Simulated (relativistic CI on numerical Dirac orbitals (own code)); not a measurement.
# Electric-dipole lines of Ac¹⁴⁺

Calculated at this level of theory: Dirac-Coulomb-Breit CI, separate exchange-only KLI orbitals for each configuration, a model potential for QED, unscaled Slater integrals (own radial code, finite nucleus).

CI space (outside the closed core [Kr] 4d10): 4f14.5s2.5p6.5d7, 4f14.5s2.5p6.5d6.5f, 4f14.5s2.5p5.5d8, 4f14.5s2.5p6.5d6.6s, 4f14.5s2.5p4.5d9, 4f14.5s2.5p6.5d6.6p, 4f14.5s2.5p6.5d5.6s2, 4f14.5s2.5p6.5d6.5g, 4f14.5s.5p6.5d8, 4f14.5s2.5p6.5d5.5f.6s, 4f14.5s2.5p6.5d6.6d, 4f14.5s2.5p6.5d5.6p2, 4f14.5s2.5p6.5d6.7s, 4f14.5p6.5d9, 4f14.5s.5p5.5d9, 4f13.5s2.5p6.5d8. Levels of other configurations are missing.

| λ vac (nm) | Lower | Upper | A (s⁻¹) | E lower (cm⁻¹) | E upper (cm⁻¹) |
| --- | --- | --- | --- | --- | --- |
| 11.857 | 4f14.5s2.5p6.5d7 4F_9/2 [1] | 4f14.5s2.5p6.5d6.6p 4F°_9/2 [196] | 1.07e+10 | 0 | 843394 |
| 11.867 | 4f14.5s2.5p6.5d7 4F_9/2 [1] | 4f14.5s2.5p6.5d6.6p 6D°_9/2 [194] | 4.07e+10 | 0 | 842648 |
| 11.884 | 4f14.5s2.5p6.5d7 4F_9/2 [1] | 4f14.5s2.5p6.5d6.5f 2G°_9/2 [193] | 1.42e+10 | 0 | 841438 |
| 12.391 | 4f14.5s2.5p6.5d7 4F_9/2 [1] | 4f14.5s2.5p6.5d6.6p 4G°_11/2 [134] | 5.20e+10 | 0 | 807028 |
| 12.393 | 4f14.5s2.5p6.5d7 2P_3/2 [2] | 4f14.5s2.5p5.5d8 2F°_5/2 [159] | 2.38e+10 | 17276 | 824184 |
| 12.399 | 4f14.5s2.5p6.5d7 2D_5/2 [3] | 4f14.5s2.5p6.5d6.6p 2F°_7/2 [174] | 3.06e+10 | 25976 | 832464 |
| 12.468 | 4f14.5s2.5p6.5d7 4F_9/2 [1] | 4f14.5s2.5p5.5d8 4G°_9/2 [128] | 3.27e+10 | 0 | 802030 |
| 12.497 | 4f14.5s2.5p6.5d7 4F_9/2 [1] | 4f14.5s2.5p6.5d6.6p 4G°_11/2 [124] | 1.09e+10 | 0 | 800179 |
| 12.556 | 4f14.5s2.5p6.5d7 4F_9/2 [1] | 4f14.5s2.5p6.5d6.6p 4F°_9/2 [119] | 9.30e+09 | 0 | 796419 |
| 12.737 | 4f14.5s2.5p6.5d7 4F_9/2 [1] | 4f14.5s2.5p6.5d6.6p 6P°_7/2 [110] | 3.14e+10 | 0 | 785089 |
| 34.419 | 4f14.5s2.5p6.5d6.6s 6D_9/2 [20] | 4f14.5s2.5p6.5d6.6p 6F°_11/2 [198] | 2.16e+10 | 553312 | 843847 |
| 34.562 | 4f14.5s2.5p6.5d6.6s 6D_9/2 [20] | 4f14.5s2.5p6.5d6.6p 6D°_9/2 [194] | 7.22e+09 | 553312 | 842648 |
| 36.460 | 4f14.5s2.5p6.5d6.6s 4D_7/2 [21] | 4f14.5s2.5p6.5d6.6p 6D°_9/2 [194] | 4.98e+09 | 568371 | 842648 |
| 55.833 | 4f14.5s2.5p6.5d6.6s 6D_9/2 [20] | 4f14.5s2.5p6.5d6.6p 4F°_9/2 [73] | 2.76e+09 | 553312 | 732419 |
| 56.074 | 4f14.5s2.5p6.5d6.6s 4H_13/2 [32] | 4f14.5s2.5p6.5d6.6p 4G°_11/2 [124] | 2.71e+09 | 621843 | 800179 |
| 56.480 | 4f14.5s2.5p6.5d6.6s 6D_9/2 [20] | 4f14.5s2.5p6.5d6.6p 4D°_7/2 [71] | 4.22e+09 | 553312 | 730365 |
| 57.012 | 4f14.5s2.5p6.5d6.6s 6D_9/2 [26] | 4f14.5s2.5p6.5d6.6p 2H°_9/2 [107] | 2.14e+09 | 607369 | 782770 |
| 57.369 | 4f14.5s2.5p6.5d6.6s 4H_13/2 [32] | 4f14.5s2.5p6.5d6.6p 2I°_13/2 [118] | 1.91e+09 | 621843 | 796151 |
| 57.452 | 4f14.5s2.5p6.5d6.6s 4G_11/2 [31] | 4f14.5s2.5p6.5d6.6p 4H°_11/2 [115] | 1.56e+09 | 619939 | 793996 |
| 57.542 | 4f14.5s2.5p6.5d6.6s 4P_5/2 [22] | 4f14.5s2.5p6.5d6.6p 4P°_3/2 [77] | 4.60e+09 | 568831 | 742617 |

Terms are leading LS components. Brackets give the number of a level in order of energy, since labels repeat. The list gives strong lines, with weight on those to low levels, without lines whose two gauges differ by over a factor of 2.5, among the lowest 200 of 2896 levels, so that lines to higher ones, which can be the strongest, are missing. Levels whose partners in the same complex of configurations lie outside the list can be far off, and so can their lines. Rates are taken at the computed energies, electric ones in the length gauge.

At this charge energies of transitions that change n are usually good to better than 1 %, and those within a shell (Δn = 0) to a few per cent. Terms inside the open d or f shell come out 10 to 20 % too wide with unscaled integrals. Levels and lines within the n = 5 or 6 shells can be off by up to 10 % or somewhat more, and those that change n by about 2 %, since core polarisation is missing.

LS names give the leading component of a level, which can be under half, so a name can repeat, a term be missing and a line seem to break the LS rules.

The calculation behind this needed 1.8 s on one thread (processor not recorded).
